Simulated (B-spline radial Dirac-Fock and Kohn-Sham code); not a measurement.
# The free americium atom: differential elastic cross section for electrons at 904 eV

Level of theory: relativistic (Dirac) partial waves in the static field of the Dirac-Fock atom with Furness-McCarthy exchange, without polarisation or absorption potentials; an atomic code on a B-spline grid.

The run's input, task.json:

```json
{"items": [{
  "Z": 95,
  "q": 0,
  "cfg": [[1, 0, 2], [2, 0, 2], [2, 1, 6], [3, 0, 2], [3, 1, 6], [3, 2, 10], [4, 0, 2], [4, 1, 6], [4, 2, 10], [4, 3, 14], [5, 0, 2], [5, 1, 6], [5, 2, 10], [5, 3, 7], [6, 0, 2], [6, 1, 6], [7, 0, 2]],
  "A": 243,
  "rrms": 5.9048,
  "do": "elastic",
  "energies": [[904.0, 0]],
  "theta": [0, 0.5, 1, 2, 4, 8, 12, 16, 24, 32, 45, 60, 75, 90, 105, 120, 135, 150, 165, 180]
}]}
```

Run with: `python xray2_run.py task.json out`

```
θ (°)  dσ/dΩ (a₀²/sr)  Sherman function
    0             334             0.000
  0.5             329             0.000
    1             315             0.000
    2             267             0.000
    4             153             0.000
    8            41.8             0.001
   12            14.6             0.001
   16            6.20            -0.004
   24            1.94            -0.027
   32           0.845            -0.016
   45           0.564             0.099
   60           0.160             0.042
   75           0.140            -0.163
   90           0.325             0.078
  105          0.0337             0.344
  120           0.209            -0.223
  135           0.367            -0.114
  150          0.0135            -0.371
  165           0.483             0.009
  180            1.12             0.000
```

**Question.** What integrated cross sections go with this distribution?

**Answer.** The total elastic cross section is 14.4 a₀², the first transport cross section 3.00 a₀² and the second, weighted with (3/2) sin²θ, 3.30 a₀². The mean deflection is ⟨1 − cos θ⟩ = 0.208, and 9.0 % of the collisions scatter beyond 90°.

On this grid of angles the cross section has minima near 75°, 105°, 150°, from interference among the few low partial waves with large phase shifts.

Phase shifts modulo π (rad) for κ = −1 to −5: -0.376, 0.453, 1.411, -0.838, 0.245.

Values without a named source are computed, but for edge energies of neutral atoms, which are taken from tables.
